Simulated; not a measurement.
The gradient vanishes at this geometry of [C(O)H]+ (point group C∞v).

```xyz
3

C     -0.0006     0.0000     0.0000
O      1.0981     0.0000     0.0457
H     -1.0975     0.0000    -0.0457
```
Charge +1, spin multiplicity 1.

A frequency calculation with PBE0-D3(BJ)/def2-TZVP, restricted follows. What does it show?

Minimum. Vibrational wavenumbers (cm⁻¹): 875, 875, 2291, 3227. The finite-difference Hessian keeps the D3 coordination weights fixed.
